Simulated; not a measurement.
# Strength of the C–H bond: C3H6ClSi → C3H5ClSi + H

Species: C3H6ClSi `[H]/[C]=C/[SiH](C)Cl`, doublet; C3H5ClSi `C#C[SiH](C)Cl`, singlet; H atom, doublet. 

Shapes, held fixed at every level: PBE0-D4/def2-TZVP. Flexible molecules stand in one conformer, not always the lowest. Programs: an electronic-structure code. The zero-point and thermal change to 298 K, harmonic and unscaled (PBE0-D4/def2-TZVP), is -18.9 kJ/mol.

| level | kind | ΔH(298 K) (kJ/mol) |
| --- | --- | --- |
| HF/def2-TZVPP | Hartree–Fock | +131.7 |
| r2SCAN-D4/def2-TZVPP | meta-GGA | +155.5 |
| BHLYP-D4/def2-TZVPP | global hybrid | +151.4 |
| r2SCAN0-D4/def2-TZVPP | global hybrid | +162.7 |
| wB97M-V/def2-TZVPP | range-separated hybrid | +133.1 |
| wB97X-V/def2-TZVPP | range-separated hybrid | +140.1 |
| B2PLYP/def2-TZVPP | double hybrid | +124.7 |

B2PLYP/def2-TZVPP gives ΔH(298 K) = +124.7 kJ/mol; the levels span +124.7 to +162.7. A fragment pairs its electrons up again, so this isn't a typical strength of such a bond. The median of the levels is +140.1. No measured value is set beside it here. Spin contamination: C3H6ClSi (⟨S²⟩ up to 0.92). Open shells run unrestricted unless RO is named.

Timing: 16 timed runs behind this (inputs of 5 to 11 atoms) took 2.1 s to 7 min of wall time each (median 4.7 s), on 2 to 4 threads of Intel Xeon Platinum 8488C (where recorded), plus one NVIDIA H100 GPU for one of the runs. Some hosts and some GPUs were shared with other jobs. The program was a development build.
